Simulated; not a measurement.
Species: Po XIII. Configuration: [Xe] 4f14 5d3 6d1 (not the ground configuration). Method: scalar-relativistic Kohn-Sham, BLYP, spin-polarised, spherical densities, finite nucleus; open shells are filled with parallel spins first (spin-orbit coupling, left out, can overturn this in heavy ions); Fermi nuclear charge, rms radius 5.5628 fm; computed with a radial shooting solver on a logarithmic mesh with Libxc functionals.

Radial electron density D(r) = 4 pi r^2 rho(r):

```
   r/bohr * D(r) (the largest magnitude, 160, reaches the edge; | marks zero)
0.0005973 | *
0.0006898 |  *
0.0007966 |  *
0.0009274 |   *
 0.001071 |    *
 0.001237 |     *
 0.001429 |       *
 0.001663 |         *
 0.001921 |          *
 0.002218 |             *
 0.002562 |               *
 0.002982 |                  *
 0.003444 |                     *
 0.003977 |                         *
 0.004593 |                            *
 0.005348 |                               *
 0.006176 |                                  *
 0.007132 |                                     *
 0.008237 |                                       *
 0.009589 |                                       *
  0.01107 |                                       *
  0.01279 |                                      *
  0.01477 |                                     *
  0.01706 |                                    *
  0.01986 |                                   *
  0.02293 |                                    *
  0.02649 |                                      *
  0.03059 |                                           *
  0.03561 |                                                *
  0.04113 |                                                    *
   0.0475 |                                                      *
  0.05485 |                                                     *
  0.06386 |                                                *
  0.07375 |                                            *
  0.08517 |                                          *
  0.09836 |                                            *
   0.1145 |                                                *
   0.1322 |                                                   *
   0.1527 |                                                *
   0.1764 |                                         *
   0.2053 |                                *
   0.2371 |                             *
   0.2739 |                              *
   0.3163 |                                  *
   0.3653 |                                 *
   0.4252 |                            *
   0.4911 |                    *
   0.5672 |              *
    0.655 |          *
   0.7625 |        *
   0.8806 |      *
    1.017 |    *
    1.175 |  *
    1.367 |*
    1.579 |*
    1.824 *
    2.106 *
    2.452 *
    2.832 *
     3.27 *
    3.777 *
    4.397 *
```

D(r) has 4 maxima, at r = 0.0101, 0.0479, 0.133, 0.340 bohr, and minima at 0.0199, 0.0852, 0.241 bohr, inside which lie 1.87, 10.92, 30.04 electrons.

Time and hardware: the calculation behind this took 0.31 s on one thread (processor not recorded).
